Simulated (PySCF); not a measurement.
Gas-phase reaction: 2 Ge₂H₆ + 3 C₄H₈ (1-butene) + 2 C₂H₆ → 4 Ge(CH₃)₄

Method: PySCF energies plus ideal-gas RRHO corrections (1 bar). S°(298 K) at PBE0/def2-TZVP differs from the NASA 1993 table for C₄H₈ (1-butene) (-15 J/mol/K); whether the harmonic model or the table's entry is off was not settled. † marks an energy on the PBE0/def2-TZVP geometry and frequencies; other levels use their own. CCSD(T) freezes the core. 6-31G* has spherical d functions here. All species are closed-shell singlets. B3LYP is the form with VWN-RPA correlation. Ge: all electrons, no relativistic terms. CCSD(T) isn't extrapolated to the basis-set limit. The harmonic model lacks anharmonicity and excited electronic states, which grow with temperature; levels with a mode under 35 cm⁻¹ are left out. Internal rotation in Ge₂H₆, C₄H₈ (1-butene), C₂H₆, Ge(CH₃)₄ is treated as a harmonic vibration of one conformer, which makes the entropy rough.

ΔH° and ΔS° at 298 K: B3LYP/6-31G* -424 kJ, -419 J/K; B3LYP/def2-TZVP† -474 kJ, -422 J/K; BLYP/def2-TZVP† -434 kJ, -422 J/K; CCSD(T)/def2-SVP† -438 kJ, -422 J/K; M06-2X/def2-TZVP† -647 kJ, -422 J/K.

Question: With the heat capacities included, give log10 K (1 bar) at 500, 600, 1400, 1600, 2500 K from B3LYP/6-31G*, B3LYP/def2-TZVP†, BLYP/def2-TZVP†, CCSD(T)/def2-SVP†, M06-2X/def2-TZVP†.

Answer: 
| T (K) | B3LYP/6-31G* | B3LYP/def2-TZVP† | BLYP/def2-TZVP† | CCSD(T)/def2-SVP† | M06-2X/def2-TZVP† |
|---|---|---|---|---|---|
| 500 | 22.9 | 28.0 | 23.8 | 24.2 | 46.1 |
| 600 | 15.9 | 20.1 | 16.6 | 16.9 | 35.1 |
| 1400 | -3.5 | -1.7 | -3.2 | -3.0 | 4.8 |
| 1600 | -5.3 | -3.6 | -4.9 | -4.8 | 2.0 |
| 2500 | -9.4 | -8.3 | -9.1 | -9.0 | -4.7 |
